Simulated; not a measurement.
Consider the cleavage of the Ga–B bond: `[CH3][Ga]([CH3])[BH]Cl` + `CN(C)N` → `CN(C)[NH][Ga]([CH3])[CH3]` + `BCl`.

Gas-phase electronic energies from the program, PBE0-D4/def2-TZVP geometries. CBS: MP2 limit from def2 TZ/QZ plus the TZ coupled-cluster correction, frozen cores. This one scheme is used for every species. Functionals use def2-TZVPP. B3LYP here is the variant with VWN-RPA as its local correlation; programs differ in this. For Ga outer-core shells are correlated without core-valence functions, which leaves a few kJ/mol of doubt a bond. Scalar relativity is left out up to krypton. One conformer a species, not always the lowest.

`[CH3][Ga]([CH3])[BH]Cl`:

Cartesian coordinates in Å:
```
C -1.425 -1.225 0.321
Ga 0.130 -0.053 -0.027
C 0.135 1.741 0.807
B 1.692 -0.693 -1.266
Cl 1.592 -0.380 -2.990
H -2.047 -1.270 -0.579
H -1.119 -2.249 0.547
H -2.043 -0.850 1.139
H 0.799 2.446 0.306
H -0.874 2.158 0.834
H 0.472 1.644 1.845
H 2.688 -1.270 -0.937
```

`CN(C)N`:

Cartesian coordinates in Å:
```
C 0.377 -0.584 -1.179
N 0.328 -0.322 0.239
C 0.281 1.092 0.525
N -0.761 -1.025 0.797
H 1.265 -0.112 -1.606
H -0.509 -0.194 -1.714
H 0.430 -1.659 -1.342
H -0.630 1.574 0.121
H 0.302 1.252 1.606
H 1.151 1.590 0.091
H -0.602 -1.113 1.793
H -1.631 -0.499 0.670
```

`CN(C)[NH][Ga]([CH3])[CH3]`:

```xyz
20

C     0.379    0.532   -2.372
N     0.033    0.926   -1.026
C    -0.784    2.118   -1.012
N    -0.596   -0.120   -0.341
Ga    0.118   -0.911    1.152
C    -0.967   -2.358    1.924
C     1.845   -0.211    1.758
H     1.035   -0.338   -2.336
H    -0.511    0.271   -2.974
H     0.903    1.349   -2.874
H    -0.981    2.409    0.020
H    -1.755    1.966   -1.520
H    -0.259    2.933   -1.516
H    -1.481   -0.396   -0.765
H    -1.878   -2.529    1.348
H    -1.252   -2.119    2.952
H    -0.400   -3.292    1.956
H     2.620   -0.978    1.692
H     1.796    0.113    2.801
H     2.135    0.636    1.135
```

`BCl`:

```xyz
4

B     0.141   -0.039   -0.045
Cl   -1.456    0.408    0.461
H     0.947   -0.285    0.796
H     0.368   -0.084   -1.212
```

CCSD(T)/CBS gives -0.77 eV.

Another level gave -0.61 eV. Which?
A. MP2/def2-TZVPP
B. B3LYP/def2-TZVPP
C. HF/def2-TZVPP
D. PBE0/def2-TZVPP

D. PBE0 -0.61, HF/def2-TZVPP -0.75, B3LYP -0.69, MP2/def2-TZVPP -0.87 eV.

Largest T1 diagnostic among the species: 0.012.

The D4 term adds −0.07 eV with B3LYP and −0.04 eV with PBE0; it sums over pairs of atoms, weighted by their polarisabilities, and B3LYP, whose exchange is more repulsive, gets the larger term. In def2-TZVPP, CCSD(T) changes the Hartree–Fock value by −0.04 eV (the triples alone add −0.02 eV) and MP2 changes it by −0.12 eV.

CCSD(T)/CBS has its own doubt, a few kJ/mol and more with outer-core shells, so smaller differences from it don't rank the levels.

Wall-clock times of runs on species here (4 to 20 atoms): PBE0-D4/def2-TZVPP single point (4 runs), 0.55 to 4.7 s each on 2 to 4 threads, plus one NVIDIA H100 GPU for one of the runs; CCSD(T)/def2-TZVPP single point (4 runs), 1.1 s to 6.2 min each on 2 to 4 threads, plus one NVIDIA H100 GPU for 2 of the runs; PBE0-D4/def2-TZVP relaxation (4 runs), 3.1 s to 3.3 min each on 2 to 4 threads, plus one NVIDIA H100 GPU for 2 of the runs; PBE0-D4/def2-TZVP vibrational analysis (2 runs), 3.1 s to 3.9 min each on 2 to 4 threads. The processor was AMD EPYC 7R13 (where recorded). Some hosts and some GPUs were shared, so the times are rough. The program was a development build.
